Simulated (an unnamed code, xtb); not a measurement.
# CH2AlCuFI: where a starting geometry ends

The starting geometry of this gas-phase singlet was built from a drawn formula by distance geometry and a force field; its bonds are those of `F[CH2][Al]([Cu])[I]`.

```xyz
7

C    -1.2537   -0.1026    1.0728
Al   -2.2589   -1.7353    0.5265
Cu   -4.8261   -1.1645    0.3914
F     0.0905   -0.3878    1.1453
I    -1.7101   -2.8464   -1.7470
H    -1.4816    0.7041    0.3362
H    -1.6290    0.2120    2.0861
```

Question: Where would you expect an optimisation with r2SCAN-D4/def2-SVP to take it?

Answer: It keeps its bonds, and is `F[CH2][Al]([Cu])[I]`. Distances that change by over a tenth: Al2–Cu3 (2.63 → 2.26 Å).

The energy falls by 0.94 eV over 13 steps:

```csv
step,E − E(last) (eV)
1,0.937
2,0.368
4,0.044
5,0.016
6,0.005
8,0.001
9,0.001
10,0.000
12,0.000
13,0.000
```

Final geometry (Å):

```yaml
atoms:
  - { symbol: C, position_ang: [-1.2826, -0.0984, 1.0243] }
  - { symbol: Al, position_ang: [-2.5770, -1.3346, 0.1403] }
  - { symbol: Cu, position_ang: [-4.8236, -1.2459, 0.3420] }
  - { symbol: F, position_ang: [0.0497, -0.3685, 0.7371] }
  - { symbol: I, position_ang: [-1.5049, -3.0893, -1.2877] }
  - { symbol: H, position_ang: [-1.5061, 0.9487, 0.7307] }
  - { symbol: H, position_ang: [-1.4246, -0.1324, 2.1249] }
```

From the same start GFN2-xTB ends elsewhere, differing in Al2–F4 (1.98 against 2.86 Å here).

The end wasn't checked by frequencies. Atoms past krypton carry core potentials, without spin–orbit terms. Run with the unnamed code, 51 s on 2 threads of Arm Neoverse V1 (shared host).
